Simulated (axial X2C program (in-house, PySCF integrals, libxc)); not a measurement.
Spin–orbit effects down a group: molecules with H, HF

Computed with an in-house all-electron X2C program for linear molecules (integrals from PySCF), spin-free (one-electron X2C) or two-component (2c: spin–orbit coupling with atomic mean-field Coulomb and Gaunt terms, which also bring small scalar terms), in Dyall basis sets with cores contracted in-house; open shells are unrestricted.

Basis sets: Ag dyall-cv3z, Au dyall-cv3z, Cu dyall-cv3z, H dyall-v3z, Rg dyall-cv3z.

```
molecule  spin-free state  Re (Å)  ωe (cm⁻¹)  De (eV)  2c state  Re 2c (Å)  ωe 2c (cm⁻¹)  De 2c (eV)
     CuH   M_S = 0, Λ = 0   1.540     1703.0      n/a     Ω = 0      1.541        1701.9         n/a
     AgH   M_S = 0, Λ = 0   1.701     1601.2     1.23     Ω = 0      1.701        1600.8        1.23
     AuH   M_S = 0, Λ = 0   1.572     2081.5     1.74     Ω = 0      1.569        2098.0        1.77
     RgH   M_S = 0, Λ = 0   1.514     2833.3     2.05     Ω = 0      1.521        2760.1        1.51
```

Q: Work out the shifts from the spin-free to the two-component result.

A: 

```json
{"molecule": "CuH", "2c state": "Ω = 0", "ΔRe (Å)": "0.001", "Δωe (cm⁻¹)": "-1.1", "ΔDe (eV)": "n/a"}
{"molecule": "AgH", "2c state": "Ω = 0", "ΔRe (Å)": "0.000", "Δωe (cm⁻¹)": "-0.4", "ΔDe (eV)": "0.00"}
{"molecule": "AuH", "2c state": "Ω = 0", "ΔRe (Å)": "-0.003", "Δωe (cm⁻¹)": "16.5", "ΔDe (eV)": "0.03"}
{"molecule": "RgH", "2c state": "Ω = 0", "ΔRe (Å)": "0.007", "Δωe (cm⁻¹)": "-73.2", "ΔDe (eV)": "-0.54"}
```

Shifts of one unit in the last digit are rounding.

Each entry is the lowest single determinant of a limited PBE0 search at one distance. De goes to single-determinant-based atoms at the same level (for ions the charge split of lowest energy) and is withheld (n/a) where an atom does not fit its ground term or J level. Main or longest-lived isotopes.

Timing: 8 timed runs behind this (inputs of 2 atoms) needed 0.95 to 5.8 s of wall time each (median 1.9 s), on one thread of various Arm Neoverse and Intel Xeon processors. The hosts were shared with other jobs, which can slow a run.
